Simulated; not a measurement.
Valence configurations of Rf III (all share [Rn]). Method: Dirac Kohn-Sham, LDA (Slater exchange, Perdew-Wang correlation), spin-unpolarised, spherical densities, point nucleus; open shells fill j = l - 1/2 first; computed with a radial shooting solver on a logarithmic mesh with Libxc functionals. Energies are relative to 5f14 7s2; eigenvalues in eV.

| valence | E (eV) | e(5f5/2) | e(5f7/2) | e(6d3/2) | e(7p1/2) | e(7s1/2) |
|---|---|---|---|---|---|---|
| 5f14 7s2 | 0.000 | -37.694 | -34.691 | - | - | -20.678 |
| 5f14 7s1 7p1 | 5.708 | -38.798 | -35.794 | - | -15.569 | -21.315 |
| 5f13.5 6d0.5 7s1 7p1 | 13.938 | -41.441 | -38.379 | -21.013 | -15.841 | -21.716 |
| 5f14 6d2 | 3.385 | -33.779 | -30.789 | -16.855 | - | - |
| 5f13 7s2 7p1 | 23.024 | -46.306 | -43.180 | - | -16.746 | -22.959 |
| 5f12 7s2 7p2 | 52.984 | -55.117 | -51.866 | - | -18.329 | -25.084 |
| 5f14 7p2 | 11.495 | -39.875 | -36.867 | - | -16.086 | - |
| 5f13.5 6d0.5 7s2 | 8.100 | -40.354 | -37.295 | -20.182 | - | -21.088 |
| 5f13 6d1 7s2 | 17.119 | -43.029 | -39.912 | -20.947 | - | -21.472 |
| 5f13.5 6d0.5 7s1.5 7p0.5 | 11.010 | -40.901 | -37.840 | -20.601 | -15.570 | -21.407 |

NIST lists [Rn] 5f14 7s2 as the ground configuration; this level of theory agrees among the configurations tried. The energies are those of spherical spin-averaged densities, not of single terms.

Run times: 10 timed runs behind this took 0.23 to 0.26 s of wall time each (median 0.25 s), on one thread (processor not recorded).
